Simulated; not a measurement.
Am59+, configuration [Ar] 3d10 4s1.75 4p6 4f0.25 (fractional occupations, a model configuration).

Calculated with a radial shooting solver on a logarithmic mesh with Libxc functionals: Dirac Kohn-Sham, exchange-only B88, spin-unpolarised, spherical densities, finite nucleus; open shells are shared between the two j in proportion to 2j + 1; Fermi nuclear charge, rms radius 5.9048 fm.

Energy parts (hartree):
| part | energy |
|---|---|
| total | -27671.5726 |
| kinetic | 35095.3826 |
| electron-nucleus | -67247.6885 |
| Hartree | 4848.9116 |
| exchange | -368.1783 |

Orbitals (lengths in bohr, moments of r in powers of bohr; r(max) is where P^2 peaks; r(90%) holds 90 % of the orbital's charge):
orbital      occ.  eigenvalue (hartree)    r(max)  r(90%)       <r^4>
1s1/2           2             -4723.478  0.007664  0.0242   1.652e-07
2s1/2           2             -995.1220   0.04620  0.0852  0.00002190
2p1/2           2             -966.4196   0.03264  0.0736  0.00001236
2p3/2           4             -800.8998   0.04195  0.0876  0.00002459
3s1/2           2             -342.2992    0.1297   0.204   0.0007325
3p1/2           2             -329.4346    0.1197   0.196   0.0006117
3p3/2           4             -289.6353    0.1376   0.220   0.0009838
3d3/2           4             -269.8010    0.1052   0.196   0.0006033
3d5/2           6             -261.7609    0.1099   0.202   0.0006891
4s1/2        1.75             -163.4171    0.2745   0.393     0.01043
4p1/2           2             -157.6565    0.2684   0.390    0.009975
4p3/2           4             -144.1562    0.2964   0.425     0.01414
4f5/2    0.107143             -122.8832    0.2281   0.384    0.008924
4f7/2    0.142857             -121.9910    0.2310   0.387    0.009279

The highest occupied level is 4f7/2 at -3319.5 eV. The electron density at the nucleus is 7.881e+06 e/bohr^3.

The run behind this needed 0.11 s of wall time on one thread (processor not recorded).
